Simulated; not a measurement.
All-electron atom: the cadmium ion Cd8+ in [Kr] 4d4. Method: non-relativistic Kohn-Sham, PBE, spin-polarised, spherical densities, point nucleus; open shells are filled with parallel spins first (spin-orbit coupling, left out, can overturn this in heavy ions); relativity is left out, which matters for an element this heavy; computed with a radial shooting solver on a logarithmic mesh with Libxc functionals.

Normalised radial functions P(r) = r R(r), r in bohr:

```
   r/bohr * 3d up, o 4s up, + 4s down (the largest magnitude, 1.76, reaches the edge; | marks zero, & curves that meet)
 0.001535                             *&
 0.001983                             *&
 0.002562                             *&
 0.003309                             * &
 0.004274                             * &
 0.005521                             *  &
 0.007132                             *  &
 0.009213                             *   &
   0.0119                             *   &
  0.01537                             *   &
  0.01986                             *   &
  0.02565                             |* &
  0.03314                             |*&
   0.0428                             & *
  0.05529                          &  |  *
    0.072                       &     |     *
    0.093                      &      |         *
   0.1201                       &     |              *
   0.1552                            &|                   *
   0.2005                             |     &                  *
    0.259                             |          &               *
   0.3345                             |        &               *
   0.4321                             |&                  *
   0.5582                  &          |            *
    0.721          &                  |     *
   0.9314           &                 | *
    1.203                 &           |*
    1.554                        &    *
    2.007                            &*
    2.593                             &
     3.35                             &
```

3d up: eigenvalue -546.32 eV, 0 radial nodes, <r> = 0.334 bohr, 90 % of the charge inside 0.526 bohr. 4s up: eigenvalue -235.83 eV, 3 radial nodes at r = 0.0408, 0.160, 0.440 bohr, <r> = 0.871 bohr, 90 % of the charge inside 1.25 bohr. 4s down: eigenvalue -231.01 eV, 3 radial nodes at r = 0.0408, 0.159, 0.439 bohr, <r> = 0.870 bohr, 90 % of the charge inside 1.25 bohr.

The run behind this took 0.21 s of wall time on one thread (processor not recorded).
